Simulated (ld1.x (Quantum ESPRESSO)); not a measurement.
# Before and after: TM potential for At (Z = 85)

ld1.x (Quantum ESPRESSO) 7.5 input, shortened:

```
&input
   title='At', zed=85., rel=1, dft='PBE', iswitch=3,
   config='[Xe] 4f14 5d10 6s1.75 6p5.25 6d-2'
 /
 &inputp
   pseudotype=2, tm=.true., lloc=2,
   nlcc=.false.
 /
3
6S  1  0   1.75   0.00  1.85  1.85  0.0
6P  2  1   5.25   0.00  2.05  2.05  0.0
6D  3  2  -2.00  -0.10  1.85  1.85  0.0
 &test
   configts(1)='6s1.75 6p5.25'
 /
```

All-electron outer shells of the reference configuration (PBE, scalar-relativistic, ld1.x):

| shell | level (eV) | outermost node (bohr) | outermost maximum (bohr) |
| --- | --- | --- | --- |
| 5p | -117.25 | 0.46 | 0.82 |
| 5d | -40.02 | 0.49 | 0.97 |
| 6s | -19.61 | 0.93 | 1.70 |
| 6p | -6.83 | 1.07 | 2.16 |

Change: local potential all-electron potential smoothed inside 1.80 bohr (lloc = -2).

Cutoffs: the cutoffs (Ry, on a coarse ladder) from which the occupation-weighted sum of valence levels, in a spherical-Bessel basis at the reference potential, stays within 10 and 1 mRy of its value at 400 Ry; they do not see the model core or the augmentation charge, which bear on the density cutoff. Errors are all-electron minus pseudo energies relative to the spin-unpolarised reference configuration.

**Question.** How do hardness, ghosts and transferability respond?

**Answer.** The potential gets neither clearly harder nor softer (35 Ry and 50 Ry → 30 Ry and 55 Ry); the bound ghosts move from p, s to d; of the 7 tests that both files solve, the error grows in 0 and shrinks in 6 by more than 15 % and 0.3 meV (median size 9.0 → 4.4 meV); the range in which the p phases agree narrows (upper end at the end of the scan → 2.0). In the separable form a ghost depends on how the local part lies against the semilocal potential of the channel, so the choice of the local part can create or remove one.

```csv
quantity,base,changed
"cutoff, loose",35 Ry,30 Ry
"cutoff, tight",50 Ry,55 Ry
loose cutoff by channel (10 mRy a level),"s 30 Ry, p 12 Ry","s 25 Ry, p 12 Ry"
bound ghosts,"s, p",d
"error for 6s2 6p5, meV [ΔE -3.19 eV]",+0.9,+1.1
"error for 6s2 6p4, meV [ΔE 7.30 eV]",-7.2,-4.1
"error for 6s2 6p3, meV [ΔE 26.00 eV]",-34,-15
"error for 6s2 6p4.5, meV [ΔE 1.08 eV]",-1.5,-1.2
"error for 6s1 6p5, meV [ΔE 20.84 eV]",-9.0,+4.4
"error for 6s2 6p1, meV [ΔE 90.74 eV]",-141,-55
"error for 6s2 6p2, meV [ΔE 53.63 eV]",-86,-35
s: phases at 2.26 bohr within 0.05 rad from the reference energy up to (Ry; the scan ends near 5),1.4,1.0
p: phases at 2.26 bohr within 0.05 rad from the reference energy up to (Ry; the scan ends near 5),to the end of the scan,2.0
d: phases at 2.26 bohr within 0.05 rad from the reference energy up to (Ry; the scan ends near 5),-0.1,0.8
```

 A true bound ghost makes a file unfit for plane-wave use even where its test errors are small: the radial tests pick states by their node count and pass the ghost by.

Timing: of two timed runs behind this, the shorter took 4.5 s of wall time and the longer 7.6 s, on one thread (processor not recorded).
